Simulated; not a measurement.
Computed with an electronic-structure code on PBE0-D4/def2-TZVP structures; ΔE is electronic, products minus reactants. CCSD(T)/CBS adds triple-zeta CCSD(T) − MP2 to the extrapolated MP2 energy (def2 sets, frozen cores). This one scheme is used for every species. Each species was taken in one conformer, which may not be the lowest.

Reaction (silylene formation by 1,1-elimination): `C[SiH](O)Cl` → CH₄ + `O[Si]Cl`

```tsv
species	CCSD/def2-TZVPP energy (Eh)
`C[SiH](O)Cl`	-865.04594
CH₄	-40.43238
`O[Si]Cl`	-824.56245
```

Question: Work out ΔE.

Answer: ΔE = (-40.43238) + (-824.56245) − (-865.04594) = 0.05111 Eh = +1.39 eV. CCSD(T)/CBS gives +1.43 eV.

Question: What do rigid-rotor, harmonic-oscillator terms from PBE0-D4/def2-TZVP frequencies (298.15 K, 1 bar) make of the CCSD(T)/CBS value? (An estimate is asked.)

Answer: The calculation gave: ΔZPE = -0.04 eV, ΔH = +1.44 eV, ΔS = 138 J/(mol·K), ΔG = +1.01 eV.

Largest T1 diagnostic among the species: 0.014.

Leaving LDA and LC-ωPBE aside and taking each functional with its dispersion term where it has one, the values, not all of them listed here, spread over 0.52 eV, from BLYP-D4 to r2SCAN0-D4. LDA lies +0.34 eV from PBE without D4. From PBE to PBE0 (25 % exact exchange), in def2-TZVPP and without D4, ΔE moves by +0.20 eV. At CCSD(T), def2-SVP lies −0.19 eV from the extrapolated value and def2-TZVPP −0.05 eV.

Wall times of runs on species here (4 to 9 atoms): CCSD(T)/def2-SVP single point (3 runs), 0.2 to 3.6 s each; PBE0-D4/def2-TZVPP single point (3 runs), 0.25 to 4.2 s each; CCSD(T)/def2-TZVPP single point (3 runs), 0.55 s to 1.9 min each; PBE0-D4/def2-TZVP vibrational analysis (3 runs), 1.7 s to 2.5 min each. They ran on 2 threads (processor not recorded). The program was a development build.
